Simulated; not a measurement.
Results of a calculation; reference values are marked as such.
Task: The mean radii <r> (bohr) of the occupied orbitals of an atom or ion are listed with their occupations. Level of theory: Dirac Kohn-Sham, LDA (Slater exchange, Perdew-Wang correlation), spin-unpolarised, spherical densities, finite nucleus; Fermi nuclear charge, rms radius of each element as measured or else 0.836 A^(1/3) + 0.57 fm (a radial shooting solver on a logarithmic mesh with Libxc functionals).

orbital  occ.      <r>
1s1/2       2  0.01107
2s1/2       2  0.04550
2p1/2       2  0.03593
2p3/2       4  0.04810
3s1/2       2   0.1196
3p1/2       2   0.1112
3p3/2       4   0.1329
3d3/2       4   0.1136
3d5/2       6   0.1197
4s1/2       2   0.2571
4p1/2       2   0.2532
4p3/2       4   0.2939
4d3/2       4   0.2863
4d5/2       6   0.2976
4f5/2       6   0.2782
4f7/2       8   0.2835
5s1/2       2   0.5159
5p1/2       2   0.5279
5p3/2       4   0.6119
5d3/2       4   0.6596
5d5/2       6   0.6872
6s1/2       2    1.110
6p1/2       2    1.209
6p3/2       4    1.451
5f5/2       6   0.8824
5f7/2       8   0.9072
6d3/2       1    1.903

Name the element and its charge. Open shells, if any, fill j = l - 1/2 first.

Result: Z = 105, dubnium, charge +4: Db4+ in [Rn] 5f14 6d1. The 1s radius gives Z: for a bare nucleus <r> = (2 gamma + 1)/(2Z) with gamma = sqrt(1 - (Z/c)^2), 0.01088 bohr for Z = 105, and screening makes it slightly larger (0.01107 here). The occupations add up to 101, and the charge is Z minus that.

Run time: the run behind this took 0.28 s of wall time on one thread (processor not recorded).
